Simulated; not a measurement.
Species: neutral meitnerium. Configuration: [Rn] 5f14 6d7 7s2 (a chosen configuration; the ground configuration is not known).

Calculated with a radial shooting solver on a logarithmic mesh with Libxc functionals: scalar-relativistic Kohn-Sham, SCAN, spin-polarised, spherical densities, finite nucleus; open shells are filled with parallel spins first (spin-orbit coupling, left out, can overturn this in heavy ions); meta-GGA in the generalised Kohn-Sham scheme; Fermi nuclear charge, rms radius 6.02 fm (estimated from 0.836 A^(1/3) + 0.57 fm).

Energy parts (eV):
total: -1186304.73
kinetic: 1534522.15
electron-nucleus: -3129750.48
Hartree: 426578.59
exchange-correlation: -17655.00

Orbitals (lengths in bohr, moments of r in powers of bohr; r(max) is where P^2 peaks; r(90%) holds 90 % of the orbital's charge):
orbital  occ.  eigenvalue (eV)    r(max)  r(90%)
1s up       1        -178642.5  0.005667  0.0196
1s down     1        -178642.5  0.005667  0.0196
2s up       1        -35923.03   0.03616  0.0685
2s down     1        -35922.97   0.03616  0.0685
2p up       3        -27507.72   0.03304  0.0708
2p down     3        -27507.66   0.03304  0.0708
3s up       1        -9567.487    0.1042   0.166
3s down     1        -9567.460    0.1042   0.166
3p up       3        -7307.473    0.1118   0.182
3p down     3        -7307.440    0.1118   0.182
3d up       5        -5849.236   0.09259   0.173
3d down     5        -5849.178   0.09259   0.173
4s up       1        -2694.399    0.2311   0.344
4s down     1        -2694.302    0.2311   0.344
4p up       3        -1961.070    0.2561   0.386
4p down     3        -1961.002    0.2561   0.386
4d up       5        -1403.227    0.2588   0.407
4d down     5        -1403.141    0.2588   0.407
4f up       7        -874.6685    0.2191   0.402
4f down     7        -874.5787    0.2191   0.402
5s up       1        -675.2909    0.4628   0.674
5s down     1        -675.0181    0.4628   0.674
5p up       3        -434.6534    0.5269   0.778
5p down     3        -434.4686    0.5271   0.778
5d up       5        -234.0284    0.5801   0.899
5d down     5        -233.8646    0.5803   0.899
5f up       7         -50.3315    0.6527    1.18
5f down     7         -49.9266    0.6524    1.18
6s up       1        -111.4415    0.9353    1.42
6s down     1        -110.5198    0.9345    1.42
6p up       3         -51.0770     1.137    1.81
6p down     3         -49.9587     1.135    1.82
6d up       5          -6.6159     1.534    3.04
6d down     2          -5.4497     1.531    3.10
7s up       1          -8.6741     2.285    3.93
7s down     1          -8.0827     2.262    3.96

The highest occupied level is 6d down at -5.450 eV. Summed over all electrons, <r^2> = 81.36 bohr^2, which gives a Langevin (diamagnetic) susceptibility term of -64.4 x 10^-6 cm^3/mol. The electron density at the nucleus is 3.073e+07 e/bohr^3 (large components only). Spin moment in Bohr magnetons: 3. The density falls to 0.001 e/bohr^3 at r = 4.51 bohr. The spin density at the nucleus is -126.41 e/bohr^3 (1s -1.53, 2s -1.97, 3s 1.32, 4s 10.90, 5s 5.94, 6s -80.94, 7s -60.14).

Run time: the calculation behind this took 0.44 s (wall time) on one thread (processor not recorded).
